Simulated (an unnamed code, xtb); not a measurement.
Breaking the O2–H6 bond in GeH4O (SMILES [OH][GeH3]) (multiplicity 1 held, fragments rigid). Energies count from the point at 0.962 Å.
Geometry at that point (charge 0, multiplicity 1):
```json
[
 {"atom": "Ge", "x (Å)": "-0.3290", "y (Å)": "0.0681", "z (Å)": "0.0733"},
 {"atom": "O", "x (Å)": "1.3571", "y (Å)": "-0.3572", "z (Å)": "-0.3717"},
 {"atom": "H", "x (Å)": "-0.5445", "y (Å)": "-0.1551", "z (Å)": "1.5839"},
 {"atom": "H", "x (Å)": "-1.1863", "y (Å)": "-0.8852", "z (Å)": "-0.7652"},
 {"atom": "H", "x (Å)": "-0.6085", "y (Å)": "1.5428", "z (Å)": "-0.2811"},
 {"atom": "H", "x (Å)": "2.0121", "y (Å)": "0.1748", "z (Å)": "0.0902"}
]
```

R- and RO- levels are restricted; in cc, def2 and unpolarised 6-31G sets they are followed outwards from rest. Active spaces are followed from a long bond inwards. Of the coupled-cluster curves, these end over 12 kcal/mol above U-CCSD(T), on another limit or by the restricted method's failure: R-CCSD/cc-pVDZ. Curves can end on different states.

Correlated levels freeze the cores. Filled d and f shells under p-block atoms count as core.

Run with the unnamed code (Gaussian basis) for Hartree–Fock, density functionals and correlated methods; xtb for the GFN methods. Values without a source in brackets are computed. The GFN methods have no spin term and hold the electronic entropy of 300 K.

Energies in kJ/mol.

```csv
R (Å),GFN2-xTB,R-HF/cc-pVDZ,R-CCSD/cc-pVDZ,R-CCSD(T)/cc-pVDZ,R-CCSDT/cc-pVDZ,"FIC-MRCISD+Q on CASSCF(4,3)/cc-pVDZ"
0.770,134,140,159,161,161,160
0.866,23,22,32,33,33,32
0.962,0,0,0,0,0,0
1.058,18,28,18,17,17,17
1.154,55,80,61,59,59,59
1.299,122,178,142,138,138,139
1.443,192,278,226,219,219,220
1.684,298,432,343,329,329,330
1.924,382,560,425,402,403,401
2.213,454,682,484,444,450,445
2.597,513,803,521,455,473,467
3.078,552,905,539,445,481,475
```

Doubts at one or more of the structures used: a restricted determinant that unrestricted orbitals would lower (R-HF/cc-pVDZ, R-CCSD/cc-pVDZ, R-CCSD(T)/cc-pVDZ, R-CCSDT/cc-pVDZ); other coupled-cluster roots lie near (R-CCSD/cc-pVDZ, R-CCSD(T)/cc-pVDZ, R-CCSDT/cc-pVDZ); active orbitals that take no part (FIC-MRCISD+Q on CASSCF(4,3)/cc-pVDZ).

The unnamed code is a first-principles code.
